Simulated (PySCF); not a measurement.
C3H7NOSi, SMILES `CO[SiH2]CC#N`, neutral singlet in the gas phase. 

Cartesian coordinates (Å):
```xyz
13

C      2.0319     0.8785     0.0200
O      0.7966     0.3304    -0.3841
Si     0.0821    -1.0322     0.2441
C     -1.5326    -1.1976    -0.7423
C     -2.3091    -2.3542    -0.3279
N     -2.8907    -3.2882     0.0383
H      2.2295     1.7798    -0.5803
H      2.0232     1.1710     1.0866
H      2.8672     0.1708    -0.1372
H      0.9275    -2.2424     0.0380
H     -0.2242    -0.8744     1.6943
H     -1.2837    -1.2722    -1.8139
H     -2.1231    -0.2763    -0.6071
```
Charge 0, spin multiplicity 1.

All levels are single points at this geometry (B3LYP-D3(BJ)/def2-SVP); Pople sets use spherical d functions. Orbital energies aren't observables, and empty levels follow the basis.

B3LYP/3-21G in PySCF gives dipole (D) = 4.23.

Q: Estimate the dipole (D) from each of these levels: B3LYP-D3(BJ)/def2-TZVP in PySCF; B3LYP/6-311+G** in PySCF; B3LYP/6-31G* in PySCF; M06-2X/6-31G* in PySCF; HF/3-21G in PySCF.

A: 
```json
[
 {"level": "B3LYP-D3(BJ)/def2-TZVP in PySCF", "dipole (D)": "4.72"},
 {"level": "B3LYP/6-311+G** in PySCF", "dipole (D)": "4.70"},
 {"level": "B3LYP/6-31G* in PySCF", "dipole (D)": "4.48"},
 {"level": "M06-2X/6-31G* in PySCF", "dipole (D)": "4.50"},
 {"level": "HF/3-21G in PySCF", "dipole (D)": "4.56"}
]
```
